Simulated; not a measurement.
Md56+, configuration [Kr] 4d9 (the NIST ground configuration). Calculated with a radial shooting solver on a logarithmic mesh with Libxc functionals: scalar-relativistic Kohn-Sham, PBE, spin-polarised, spherical densities, finite nucleus; open shells are filled with parallel spins first (spin-orbit coupling, left out, can overturn this in heavy ions); Fermi nuclear charge, rms radius 5.89 fm (estimated from 0.836 A^(1/3) + 0.57 fm).

Unscreened Slater integrals over Kohn-Sham orbitals (hartree). They are taken over the spin-up orbitals.

integral,value
"F0(4d,4d)",3.2442
"F2(4d,4d)",1.6469
"F4(4d,4d)",1.1228
"F0(4d,4p)",3.2369
"F2(4d,4p)",1.6496
"G1(4d,4p)",2.0489
"G3(4d,4p)",1.3138
"F0(4d,4s)",3.3411
"G2(4d,4s)",1.6578
"F0(4p,4p)",3.2400
"F2(4p,4p)",1.6778
"F0(4p,4s)",3.3412
"G1(4p,4s)",2.2112
"F0(4s,4s)",3.4586

Derived for the open shells (J is the average intra-shell exchange parameter used in DFT+U). 4d: Racah B = F2/49 - 5 F4/441 = 0.02088 hartree, C = 35 F4/441 = 0.08911 hartree, C/B = 4.27, F4/F2 = 0.682, J = (F2 + F4)/14 = 0.1978 hartree.

Cost: the calculation behind this took 0.19 s of wall time on one thread (processor not recorded).
